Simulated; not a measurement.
Consider the redistribution: `[AsH2][InH2]` + `CBBF` → `C[BH][InH2]` + `FB[AsH2]`.

Computed with an electronic-structure code on PBE0-D4/def2-TZVP structures; ΔE is electronic, products minus reactants. CBS: MP2 limit from def2 TZ/QZ plus the TZ coupled-cluster correction, frozen cores. Functionals use def2-TZVPP. Elements past krypton have def2 core potentials. For As, In outer-core shells are correlated without core-valence functions, which leaves a few kJ/mol of doubt a bond. Scalar relativity is left out up to krypton. One conformer a species, not always the lowest.

`[AsH2][InH2]`:

Cartesian coordinates in Å:
```
As -1.322 -0.651 -0.605
In 0.741 0.793 0.006
H -0.494 -1.928 -0.595
H -1.717 -0.798 0.857
H 0.566 2.057 1.168
H 2.227 0.527 -0.831
```

`CBBF`:

```xyz
9

C     0.398   -1.085    0.562
B    -0.252    0.321    0.413
B    -0.241    1.240   -0.997
F    -1.173    1.113   -1.939
H    -0.459   -1.772    0.446
H     1.126   -1.368   -0.200
H     0.798   -1.292    1.557
H    -0.809    0.776    1.381
H     0.611    2.068   -1.223
```

`C[BH][InH2]`:

```xyz
9

C    -0.294    0.594   -1.351
B     0.350    0.576    0.064
In    0.069   -1.020    1.621
H    -0.515    1.601   -1.717
H     0.518    0.227   -2.004
H    -1.152   -0.057   -1.522
H     1.115    1.468    0.320
H    -1.118   -0.923    2.885
H     1.026   -2.467    1.704
```

`FB[AsH2]`:

Cartesian coordinates in Å:
```
F 1.219 -1.212 -0.819
B 0.733 -0.491 0.174
As -0.404 1.142 -0.220
H 1.073 -0.778 1.288
H -1.393 0.849 0.892
H -1.228 0.490 -1.315
```

(1) Is it downhill or uphill in electronic energy at CCSD(T)/CBS, and by how much? (Best estimate.)

(2) What do these levels give: LDA (SPW92), PBE-D4, revPBE-D4, B97M-V, r2SCAN, PBE0, r2SCANh, r2SCAN0, LC-ωPBE, HF/def2-SVP, CCSD(T)/def2-SVP, CCSD/def2-TZVPP? (Best estimate.)

Largest T1 diagnostic among the species: 0.014.

Results:

(1) The calculation gave: Uphill: ΔE = +12.3 kcal/mol.

(2) The calculation gave: LDA (SPW92) 10.9, PBE-D4 12.0, revPBE-D4 11.6, B97M-V 12.7, r2SCAN 12.2, PBE0 13.0, r2SCANh 12.5, r2SCAN0 12.9, LC-ωPBE 12.4, HF/def2-SVP 15.6, CCSD(T)/def2-SVP 13.0, CCSD/def2-TZVPP 11.6 kcal/mol.

In def2-TZVPP, CCSD(T) changes the Hartree–Fock value by −4.8 kcal/mol (the triples alone add −0.5 kcal/mol) and MP2 changes it by −4.7 kcal/mol. From BLYP to BHLYP (50 % exact exchange), in def2-TZVPP and without D4, ΔE moves by +1.3 kcal/mol.

Wall times of runs on species here (6 to 9 atoms): revPBE-D4/def2-TZVPP single point (4 runs), 1.2 to 1.9 s each; LC-wPBE/def2-TZVPP single point (4 runs), 1.4 to 2.4 s each; PBE0-D4/def2-TZVPP single point (4 runs), 1.4 to 3 s each; B97M-V/def2-TZVPP single point (4 runs), 6 to 9 s each; PBE0-D4/def2-TZVP relaxation (4 runs), 14 to 64 s each; PBE0-D4/def2-TZVP vibrational analysis (4 runs), 47 to 99 s each. They ran on 2 threads of Arm Neoverse V1 or Arm Neoverse V2. The hosts were shared with other jobs. The program was a development build.
